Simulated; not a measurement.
The numbers below are computed, except where a source is named.
Question: Coherent X-ray form factor from a spherical all-electron density. Code: a radial shooting solver on a logarithmic mesh with Libxc functionals. Model: Dirac Kohn-Sham, exchange-only PBE, spin-unpolarised, spherical densities, finite nucleus; Fermi nuclear charge, rms radius of each element as measured or else 0.836 A^(1/3) + 0.57 fm.

sin(theta)/lambda (1/angstrom)  f0 (electrons)
0.05                                    74.688
0.1                                     73.770
0.15                                    72.294
0.2                                     70.336
0.25                                    67.989
0.3                                     65.358
0.4                                     59.658
0.5                                     53.955
0.6                                     48.715
0.8                                     40.214
1                                       33.899
1.25                                    27.784
1.5                                     22.988
2                                       16.885

The species is in the configuration that NIST lists as its ground one. Which atom or ion scatters so?

Answer: The actinium ion Ac14+, [Xe] 4f14 5d7. Extrapolating in s^2 from the first two rows gives f0(0) = 75.0, near the electron count 75; among species with that count, the fall with angle is slower the higher Z, and the table is that of Z = 89; from so few rows the species is fixed only to a neighbour or two.

Timing: the run behind this took 0.14 s of wall time on one thread (processor not recorded).
